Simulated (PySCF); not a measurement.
PySCF 2.14 calculation with shielding tensors at PBE0/pcSseg-1 (GIAO) and coordinates at the GFN2-xTB level; averaged over atoms made equivalent by symmetry, fast rotation or ring inversion, gas phase, relativity neglected, single conformer.

Referencing at the same level of theory: 1H (σ = 31.72 ppm), 13C (σ = 186.93 ppm) against TMS. Shifts are as computed. Against solution values, carbons near 30 ppm lie about +3 ppm off and those near 130 ppm about +5 ppm. Of 1211 compounds with measured shifts, 218 miss one by over three times the rms of a fit or turn the order of signals round; such compounds aren't used in these exercises. OH and NH positions are gas-phase values without hydrogen bonding to other molecules.

**Question.** Order these molecules by the shift of their most shielded carbon, lowest δ first.
A. C=CC(C)(C=C)OC
B. Fc1cccc(P[SiH3])c1
C. CP(C)(=O)O

**Answer.** C (21.1 ppm, methyl carbon bonded to P), A (25.5 ppm, methyl carbon), B (119.8 ppm, aromatic CH).

**Question.** Order these molecules by the shift of their most deshielded carbon, lowest δ first.
A. CP(C)(=O)O
B. Fc1cccc(P[SiH3])c1
C. C=CC(C)(C=C)OC
D. N#C[SiH2][Si]([SiH3])([SiH3])Cl

**Answer.** A (21.1 ppm, methyl carbon bonded to P), D (121.7 ppm, nitrile carbon), C (155.9 ppm, alkene CH), B (172.7 ppm, aromatic carbon bearing fluorine).

**Question.** How many 13C and 1H signals does each give (equivalence by symmetry and fast rotation, but not about amide C–N or C=N bonds)? `CP(C)(=O)O`, `Fc1cccc(P[SiH3])c1`, `N#C[SiH2][Si]([SiH3])([SiH3])Cl`, `C=CC(C)(C=C)OC`

**Answer.** CP(C)(=O)O: 1 C, 2 H; Fc1cccc(P[SiH3])c1: 6 C, 6 H; N#C[SiH2][Si]([SiH3])([SiH3])Cl: 1 C, 2 H; C=CC(C)(C=C)OC: 5 C, 5 H.

Timing: 4 timed runs behind this (PBE0/pcSseg-1 NMR shielding; inputs of 12 to 20 atoms) needed 13 to 43 s of wall time each, on one thread of Arm Neoverse V1 or Arm Neoverse V2 (where recorded). Some hosts were shared with other jobs, which can slow a run.
